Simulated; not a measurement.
Geometry optimisation, UKS B3LYP/def2-SVP.

The input (input.yaml):

```yaml
crystal:
  periodic: [false, false, false]
  atoms:
    - { symbol: Al, position_ang: [0.0, 0.0, 0.0] }
    - { symbol: H, position_ang: [0.0, 0.0, 1.81] }
    - { symbol: F, position_ang: [1.4635, 0.0, -0.845] }
    - { symbol: F, position_ang: [-1.4635, 0.0, -0.845] }
    - { symbol: O, position_ang: [0.0, 0.0, 3.12] }
    - { symbol: H, position_ang: [-0.5144, -0.8011, 3.4571] }
magnetization:
  spin_polarized: true
  initial_magnetization: 1
basis:
  gaussian: { orbitals: def2-SVP }
hamiltonian:
  xc: b3lyp
relax:
  f_tol: 0.15
  max_steps: 25
  restrain:
    - { distance: [1, 4], at: 1.01, k: 30.0 }
    - { distance: [0, 1], at: 2.76, k: 30.0 }
```

Launched with:

```bash
$ dft run input.yaml --threads 2 --pin off --max-ram 3072MiB --backend cpu --events-out ev --progress --plain --runs-dir out
```

Problem. Where does it end, and by what steps?

Solution. It did not converge within its limit. The restraints hold the end off the free minimum; the threshold counts their pulls, which the force column leaves out. Restrained pairs: H2–O5 (1.31 → 0.99 Å), Al1–H2 (1.81 → 2.75 Å). After 24 steps the energy has fallen by 2.087 eV (the restraints' own energy left out); O5 moved furthest, 1.15 Å.

| step | energy less start (eV) | largest force component (eV/Å) | accepted |
| --- | --- | --- | --- |
| 0 | 0.0000 | 1.920 | yes |
| 1 | -0.5852 | 3.427 | yes |
| 2 | -0.7422 | 3.863 | yes |
| 3 | -0.8839 | 1.258 | yes |
| 4 | -1.0011 | 0.981 | yes |
| 5 | -1.0386 | 0.326 | yes |
| 6 | -0.8568 | 2.982 | no |
| 7 | -1.0396 | 0.952 | yes |
| 8 | -1.0585 | 0.910 | yes |
| 9 | -1.0850 | 0.578 | yes |
| 10 | -1.0172 | 1.990 | no |
| 11 | -1.1011 | 0.624 | yes |
| 12 | -1.1158 | 0.800 | yes |
| 13 | -1.1369 | 1.369 | yes |
| 14 | -1.2123 | 1.649 | yes |
| 15 | -1.3603 | 1.436 | yes |
| 16 | -1.5456 | 1.472 | yes |
| 17 | -1.8011 | 1.006 | yes |
| 18 | -1.9532 | 1.579 | yes |
| 19 | -2.0269 | 1.100 | yes |
| 20 | -2.0445 | 0.880 | yes |
| 21 | -2.0480 | 0.873 | yes |
| 22 | -2.0455 | 1.281 | yes |
| 23 | -1.9800 | 2.279 | no |
| 24 | -2.0873 | 0.650 | yes |

```xyz
6
Properties=species:S:1:pos:R:3
Al -0.082 -0.593 -0.005
H 0.707 0.082 2.543
F 1.299 0.338 -0.244
F -1.599 0.098 -0.220
O -0.024 -0.345 2.027
H -0.815 -0.381 2.596
```

The run took 53 s on 2 threads of Intel(R) Xeon(R) Platinum 8259CL CPU @ 2.50GHz (Skylake/Cascade Lake), with other jobs on the host, peak memory 0.19 GiB.
